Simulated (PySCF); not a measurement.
Series: para-carborane with X on both carbons. Gas-phase values, no solvent. Each species was relaxed from one start; no search for lower structures was made at this level.

The HOMO from two functionals at the same geometries (PBE0-D3(BJ)/def2-SVP), both in PySCF: PBE-D3(BJ)/def2-SVP and PBE0-D3(BJ)/def2-SVP. 

```
species                                         PBE-D3(BJ)/def2-SVP (eV)
----------------------------------------------  ------------------------
X = H (1,12-H2-para-carborane)                                     -7.85
X = (SH) (1,12-(SH)2-para-carborane)                               -6.16
X = (ethynyl) (1,12-(ethynyl)2-para-carborane)                     -6.96
X = (CN) (1,12-(CN)2-para-carborane)                               -8.59
```

### Question
What does PBE0-D3(BJ)/def2-SVP give for each?

### Answer

- X = H (1,12-H2-para-carborane): -9.15
- X = (SH) (1,12-(SH)2-para-carborane): -7.43
- X = (ethynyl) (1,12-(ethynyl)2-para-carborane): -8.15
- X = (CN) (1,12-(CN)2-para-carborane): -9.91
Over these rows, drawn at random from the members with no instability flagged (it was tested for open shells, ions and some series alone), PBE minus PBE0-D3(BJ): mean +1.27 eV, from +1.19 eV to +1.32 eV.
